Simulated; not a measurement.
Isolated molecules relaxed with PBE0-D4/def2-TZVP; ΔE leaves out vibrations. CCSD(T)/CBS adds triple-zeta CCSD(T) − MP2 to the extrapolated MP2 energy (def2 sets, frozen cores). DFT in def2-TZVPP. Scalar relativity is left out up to krypton. One conformer a species, not always the lowest.

Reaction (formal exchange of groups at a Zn–C bond): `[CH3][Zn][CH2]F` + `FC(F)=C(F)C(F)(F)F` → `F[CH2][Zn][F]` + `C/C(F)=C(\F)C(F)(F)F`

CCSD(T)/CBS gives -1.75 eV.

Question: Another level gave -1.57 eV. Which?
A. PBE0-D4/def2-TZVPP
B. PBE/def2-TZVPP
C. HF/def2-TZVPP
D. MP2/def2-TZVPP

Answer: A. PBE0-D4 -1.57, MP2/def2-TZVPP -1.67, PBE -1.52, HF/def2-TZVPP -1.77 eV.

Largest T1 diagnostic among the species: 0.016.

From PBE to PBE0 (25 % exact exchange), in def2-TZVPP and without D4, ΔE moves by −0.03 eV. In def2-TZVPP, CCSD(T) changes the Hartree–Fock value by +0.14 eV (the triples alone add +0.03 eV) and MP2 changes it by +0.10 eV.

CCSD(T)/CBS has its own doubt, a few kJ/mol, so smaller differences from it don't rank the levels.

Wall times of runs on species here: PBE0-D4/def2-TZVP vibrational analysis (3 runs), 56 s to 2.8 min each. They ran on 2 threads of AMD EPYC 7R13 or Arm Neoverse V1, plus one NVIDIA H100 GPU for 2 of the runs. Shared hosts and GPUs; development build.
